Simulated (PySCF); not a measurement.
Computed with M06-2X/def2-TZVP run with PySCF.

```python
import json, numpy as np
from pyscf import gto, dft
from fastk import lowrank_exchange
atoms = """
B      1.264140    -1.424662     0.769007
Si    -0.060298    -0.076833     0.069514
C      0.709146     0.640240    -1.497382
C     -1.706260    -0.867061    -0.377359
C     -0.359372     1.323777     1.286877
H      1.256206    -2.559733     0.402712
H      2.135752    -1.117384     1.522941
H      0.881972    -0.130348    -2.250286
H      1.660859     1.132143    -1.290432
H      0.034998     1.384078    -1.928543
H     -2.383735    -0.128842    -0.811804
H     -1.569015    -1.669217    -1.104592
H     -2.196516    -1.292903     0.499909
H     -0.816012     0.960893     2.209431
H      0.577309     1.817900     1.550772
H     -1.027580     2.073049     0.857012
"""
def scf(charge, spin, dm0=None):
    mol = gto.M(atom=atoms, basis='def2-tzvp', ecp={}, charge=charge, spin=spin, verbose=4, max_memory=3780)
    mf = dft.KS(mol, xc='m062x').density_fit(auxbasis="def2-universal-jkfit")
    mf.grids.level = 4
    mf.conv_tol = 1e-8
    mf.max_cycle = 60
    mf.kernel(dm0)
    if not mf.converged:
        mf = mf.newton().run(mf.mo_coeff, mf.mo_occ).undo_soscf()
    return mf
mf = scf(0, 0)
lowrank_exchange(mf)  # same exchange matrices as the stock routine, built faster for response steps
e, occ = np.ravel(mf.mo_energy), np.ravel(mf.mo_occ)
ev = 27.211386245988
occupied, empty = np.sort(e[occ > 0]) * ev, np.sort(e[occ == 0]) * ev
print("highest occupied levels (eV):", np.round(occupied[-6:], 3))
print("lowest empty levels (eV):", np.round(empty[:6], 3))
res = dict(converged=bool(mf.converged), energy=mf.e_tot, dispersion=float(mf.get_dispersion()) if mf.do_disp() else 0.0, nlc=bool(mf.do_nlc()), nao=mf.mol.nao, cycles=mf.cycles,
           occupied=occupied[-8:].tolist(), empty=empty[:8].tolist(), dipole=mf.dip_moment().tolist(), s2=float(mf.spin_square()[0]),
           mulliken=mf.mulliken_pop(verbose=3)[1].tolist(), meta_lowdin=mf.mulliken_meta(verbose=3)[1].tolist())
mf.grids = dft.gen_grid.Grids(mf.mol).set(level=2).build()  # coarser grid for the response steps
for singlet, n in ((True, 6), (False, 3)):
    td = mf.TDA(); td.singlet = singlet; td.nstates = n; td.conv_tol = 1e-4; td.kernel(); td.analyze(verbose=3)
    res["singlets" if singlet else "triplets"] = dict(e=(td.e * ev).tolist(), converged=np.ravel(td.converged).tolist(), f=td.oscillator_strength().tolist() if singlet else None)
dm = mf.make_rdm1()
res["vertical"] = []
for charge, spin in [(1, 1)]:
    ion = scf(charge, spin, np.array([dm / 2, dm / 2]) if dm.ndim == 2 else dm.sum(0))
    res["vertical"].append(dict(charge=charge, spin=spin, energy=ion.e_tot, converged=bool(ion.converged), s2=float(ion.spin_square()[0]), homo=float(np.ravel(ion.mo_energy)[np.ravel(ion.mo_occ) > 0].max() * ev)))
json.dump(res, open("result.json", "w"))
```

Output (fastk is a local helper that only speeds up exchange builds; the second block of atomic charges is the meta-Löwdin one):

```
nuclear repulsion = 222.374406082383
number of shells = 101
number of NR pGTOs = 335
number of NR cGTOs = 227
basis = def2-tzvp
ecp = {}

******** <class 'pyscf.df.df_jk.DFRKS'> ********
method = DFRKS
initial guess = minao
damping factor = 0
level_shift factor = 0
DIIS = <class 'pyscf.scf.diis.CDIIS'>
diis_start_cycle = 1
diis_space = 8
diis_damp = 0
SCF conv_tol = 1e-08
SCF conv_tol_grad = None
SCF max_cycles = 60
direct_scf = False
XC library pyscf.dft.libxc version 7.1.2
    S. Lehtola, C. Steigemann, M. J. T. Oliveira, and M. A. L. Marques,  SoftwareX 7, 1–5 (2018)
XC functionals = m062x
    Y. Zhao and D. G. Truhlar,  Theor. Chem. Acc. 120, 215 (2008)
    Y. Zhao and D. G. Truhlar,  Theor. Chem. Acc. 120, 215 (2008)
radial grids:
    Treutler-Ahlrichs [JCP 102, 346 (1995); DOI:10.1063/1.469408] (M4) radial grids

becke partition: Becke, JCP 88, 2547 (1988); DOI:10.1063/1.454033
grids dens level: 4
symmetrized grids: False
small_rho_cutoff = 0
Initial guess from minao.
tot grids = 315640
******** <class 'pyscf.df.df.DF'> ********
auxbasis = def2-universal-jkfit
init E= -435.367602315484
  HOMO = -0.293602781282548  LUMO = -0.12129338439421  gap/eV = 4.68878
cycle= 1 E= -435.188912369044  delta_E= 0.179  |g|= 0.407  |ddm|= 2.58
  HOMO = -0.295511162522495  LUMO = -0.035498861128886  gap/eV = 7.07530
cycle= 2 E= -435.204692663624  delta_E= -0.0158  |g|= 0.331  |ddm|= 0.561
  HOMO = -0.317267448793011  LUMO = -0.0415558295705729  gap/eV = 7.50250
cycle= 3 E= -435.231927579569  delta_E= -0.0272  |g|= 0.0337  |ddm|= 0.243
  HOMO = -0.320458332304977  LUMO = -0.0455089174556669  gap/eV = 7.48175
cycle= 4 E= -435.232259009726  delta_E= -0.000331  |g|= 0.00926  |ddm|= 0.0445
  HOMO = -0.319092313870527  LUMO = -0.0434163138978541  gap/eV = 7.50153
cycle= 5 E= -435.232283420675  delta_E= -2.44e-05  |g|= 0.00179  |ddm|= 0.00908
  HOMO = -0.319219313641067  LUMO = -0.0435222770367432  gap/eV = 7.50210
cycle= 6 E= -435.232284519255  delta_E= -1.1e-06  |g|= 0.000754  |ddm|= 0.00282
  HOMO = -0.319266332338067  LUMO = -0.0435608752583114  gap/eV = 7.50233
cycle= 7 E= -435.23228467453  delta_E= -1.55e-07  |g|= 0.000207  |ddm|= 0.000752
  HOMO = -0.319263531563408  LUMO = -0.0435499444752665  gap/eV = 7.50255
cycle= 8 E= -435.232284689895  delta_E= -1.54e-08  |g|= 3.97e-05  |ddm|= 0.000265
  HOMO = -0.319266724683676  LUMO = -0.043552014843673  gap/eV = 7.50258
cycle= 9 E= -435.23228469073  delta_E= -8.35e-10  |g|= 6.92e-06  |ddm|= 6.69e-05
  HOMO = -0.319267762625167  LUMO = -0.043552531716287  gap/eV = 7.50259
Extra cycle  E= -435.232284690783  delta_E= -5.23e-11  |g|= 3.53e-06  |ddm|= 1.55e-05
converged SCF energy = -435.232284690783
highest occupied levels (eV): [-12.36  -12.068 -11.037  -9.678  -9.512  -8.688]
lowest empty levels (eV): [-1.185  1.452  2.406  2.705  2.954  3.096]
Dipole moment(X, Y, Z, Debye): -0.26542,  0.25266, -0.11915
 ** Mulliken atomic charges  **
charge of    0B =     -0.05843
charge of    1Si =      0.33104
charge of    2C =     -0.57385
charge of    3C =     -0.55881
charge of    4C =     -0.55859
charge of    5H =      0.03102
charge of    6H =      0.03103
charge of    7H =      0.15422
charge of    8H =      0.15413
charge of    9H =      0.15048
charge of   10H =      0.14825
charge of   11H =      0.15208
charge of   12H =      0.14860
charge of   13H =      0.14862
charge of   14H =      0.15205
charge of   15H =      0.14816
 ** Mulliken atomic charges  **
charge of    0B =     -0.18716
charge of    1Si =      0.84920
charge of    2C =     -0.59313
charge of    3C =     -0.60071
charge of    4C =     -0.60091
charge of    5H =      0.02034
charge of    6H =      0.02038
charge of    7H =      0.12195
charge of    8H =      0.12190
charge of    9H =      0.12206
charge of   10H =      0.11981
charge of   11H =      0.12253
charge of   12H =      0.12074
charge of   13H =      0.12075
charge of   14H =      0.12251
charge of   15H =      0.11975
tot grids = 115856

******** <class 'pyscf.tdscf.rks.TDA'> for <class 'pyscf.df.df_jk.DFRKS'> ********
nstates = 6 singlet
deg_eia_thresh = 1.000e-03
wfnsym = None
conv_tol = 0.0001
eigh lindep = 1e-12
eigh level_shift = 0
eigh max_cycle = 100

Excitation energies (eV)
[3.72666401 5.23480358 5.96783402 6.00296207 7.7295235  8.29148227]

** Singlet excitation energies and oscillator strengths **
Excited State   1:      3.72666 eV    332.69 nm  f=0.0098
Excited State   2:      5.23480 eV    236.85 nm  f=0.0030
Excited State   3:      5.96783 eV    207.75 nm  f=0.0554
Excited State   4:      6.00296 eV    206.54 nm  f=0.0060
Excited State   5:      7.72952 eV    160.40 nm  f=0.0178
Excited State   6:      8.29148 eV    149.53 nm  f=0.1018

******** <class 'pyscf.tdscf.rks.TDA'> for <class 'pyscf.df.df_jk.DFRKS'> ********
nstates = 3 triplet
deg_eia_thresh = 1.000e-03
wfnsym = None
conv_tol = 0.0001
eigh lindep = 1e-12
eigh level_shift = 0
eigh max_cycle = 100

Excitation energies (eV)
[3.01178184 4.77679202 5.57364341]

** Triplet excitation energies and oscillator strengths **
Excited State   1:      3.01178 eV    411.66 nm  f=0.0000
Excited State   2:      4.77679 eV    259.56 nm  f=0.0000
Excited State   3:      5.57364 eV    222.45 nm  f=0.0000

nuclear repulsion = 222.374406082383
number of shells = 101
number of NR pGTOs = 335
number of NR cGTOs = 227
basis = def2-tzvp
ecp = {}

******** <class 'pyscf.df.df_jk.DFUKS'> ********
method = DFUKS
initial guess = minao
damping factor = 0
level_shift factor = 0
DIIS = <class 'pyscf.scf.diis.CDIIS'>
diis_start_cycle = 1
diis_space = 8
diis_damp = 0
SCF conv_tol = 1e-08
SCF conv_tol_grad = None
SCF max_cycles = 60
direct_scf = False
number electrons alpha = 24  beta = 23
XC library pyscf.dft.libxc version 7.1.2
    S. Lehtola, C. Steigemann, M. J. T. Oliveira, and M. A. L. Marques,  SoftwareX 7, 1–5 (2018)
XC functionals = m062x
    Y. Zhao and D. G. Truhlar,  Theor. Chem. Acc. 120, 215 (2008)
    Y. Zhao and D. G. Truhlar,  Theor. Chem. Acc. 120, 215 (2008)
radial grids:
    Treutler-Ahlrichs [JCP 102, 346 (1995); DOI:10.1063/1.469408] (M4) radial grids

becke partition: Becke, JCP 88, 2547 (1988); DOI:10.1063/1.454033
grids dens level: 4
symmetrized grids: False
small_rho_cutoff = 0
tot grids = 315640
******** <class 'pyscf.df.df.DF'> ********
auxbasis = def2-universal-jkfit
init E= -435.232284690783
  alpha nocc = 24  HOMO = -0.319267269624707  LUMO = -0.0435521515697168
  beta  nocc = 23  HOMO = -0.349564714537795  LUMO = -0.319267269624717

WARN: HOMO -0.319267269624707 >= LUMO -0.319267269624717

cycle= 1 E= -434.831901079616  delta_E=  0.4  |g|= 0.229  |ddm|= 0.457
  alpha nocc = 24  HOMO = -0.585906809777131  LUMO = -0.335016139662862
  beta  nocc = 23  HOMO = -0.579196187231765  LUMO = -0.481209461829543
  HOMO = -0.579196187232  LUMO = -0.48120946183  gap/eV = 2.66635
cycle= 2 E= -434.855423754959  delta_E= -0.0235  |g|= 0.175  |ddm|= 0.471
  alpha nocc = 24  HOMO = -0.548953629501283  LUMO = -0.261535845791915
  beta  nocc = 23  HOMO = -0.540694373503492  LUMO = -0.40427950685952
  HOMO = -0.540694373503  LUMO = -0.40427950686  gap/eV = 3.71204
cycle= 3 E= -434.875959081272  delta_E= -0.0205  |g|= 0.0229  |ddm|= 0.164
  alpha nocc = 24  HOMO = -0.54418971934963  LUMO = -0.257113632843954
  beta  nocc = 23  HOMO = -0.535957796256234  LUMO = -0.397475284222985
  HOMO = -0.535957796256  LUMO = -0.397475284223  gap/eV = 3.76830
cycle= 4 E= -434.876251551782  delta_E= -0.000292  |g|= 0.0107  |ddm|= 0.0296
  alpha nocc = 24  HOMO = -0.54544637335826  LUMO = -0.255658370197061
  beta  nocc = 23  HOMO = -0.537121106255435  LUMO = -0.395851457781848
  HOMO = -0.537121106255  LUMO = -0.395851457782  gap/eV = 3.84414
cycle= 5 E= -434.876330968274  delta_E= -7.94e-05  |g|= 0.00336  |ddm|= 0.0112
  alpha nocc = 24  HOMO = -0.545035011167404  LUMO = -0.256110446651466
  beta  nocc = 23  HOMO = -0.536694275674706  LUMO = -0.395796725052548
  HOMO = -0.536694275675  LUMO = -0.395796725053  gap/eV = 3.83402
cycle= 6 E= -434.87634272445  delta_E= -1.18e-05  |g|= 0.00109  |ddm|= 0.00488
  alpha nocc = 24  HOMO = -0.54522127956259  LUMO = -0.256063909497762
  beta  nocc = 23  HOMO = -0.536845560114777  LUMO = -0.395808938995021
  HOMO = -0.536845560115  LUMO = -0.395808938995  gap/eV = 3.83780
cycle= 7 E= -434.876344788571  delta_E= -2.06e-06  |g|= 0.000562  |ddm|= 0.0021
  alpha nocc = 24  HOMO = -0.545314611818497  LUMO = -0.256098379249259
  beta  nocc = 23  HOMO = -0.536911871966895  LUMO = -0.395820473818507
  HOMO = -0.536911871967  LUMO = -0.395820473819  gap/eV = 3.83929
cycle= 8 E= -434.876345258715  delta_E= -4.7e-07  |g|= 0.000222  |ddm|= 0.000767
  alpha nocc = 24  HOMO = -0.545303747243794  LUMO = -0.256126674935079
  beta  nocc = 23  HOMO = -0.536870162468592  LUMO = -0.395824177337932
  HOMO = -0.536870162469  LUMO = -0.395824177338  gap/eV = 3.83806
cycle= 9 E= -434.876345552241  delta_E= -2.94e-07  |g|= 0.00018  |ddm|= 0.000733
  alpha nocc = 24  HOMO = -0.545344390147558  LUMO = -0.256126026065427
  beta  nocc = 23  HOMO = -0.53688046828497  LUMO = -0.395827298459039
  HOMO = -0.536880468285  LUMO = -0.395827298459  gap/eV = 3.83825
cycle= 10 E= -434.876345737035  delta_E= -1.85e-07  |g|= 0.000117  |ddm|= 0.000623
  alpha nocc = 24  HOMO = -0.545382366577968  LUMO = -0.256132935494268
  beta  nocc = 23  HOMO = -0.536875094959918  LUMO = -0.395827748171381
  HOMO = -0.53687509496  LUMO = -0.395827748171  gap/eV = 3.83809
cycle= 11 E= -434.876345897082  delta_E= -1.6e-07  |g|= 6.15e-05  |ddm|= 0.000895
  alpha nocc = 24  HOMO = -0.545412379034093  LUMO = -0.256133050372231
  beta  nocc = 23  HOMO = -0.536873385435495  LUMO = -0.395824969237641
  HOMO = -0.536873385435  LUMO = -0.395824969238  gap/eV = 3.83812
cycle= 12 E= -434.876345939215  delta_E= -4.21e-08  |g|= 1.35e-05  |ddm|= 0.000631
  alpha nocc = 24  HOMO = -0.545419162099851  LUMO = -0.256134800021123
  beta  nocc = 23  HOMO = -0.536874913516699  LUMO = -0.395827626183628
  HOMO = -0.536874913517  LUMO = -0.395827626184  gap/eV = 3.83809
cycle= 13 E= -434.876345940512  delta_E= -1.3e-09  |g|= 4.27e-06  |ddm|= 0.0001
  alpha nocc = 24  HOMO = -0.545419576247157  LUMO = -0.256134484342741
  beta  nocc = 23  HOMO = -0.536874783548925  LUMO = -0.395827263532819
  HOMO = -0.536874783549  LUMO = -0.395827263533  gap/eV = 3.83810
Extra cycle  E= -434.876345940555  delta_E= -4.37e-11  |g|= 2.47e-06  |ddm|= 7.99e-06
converged SCF energy = -434.876345940555  <S^2> = 0.75261458  2S+1 = 2.0026129
```

Cost: around 30 core-minutes (rough).
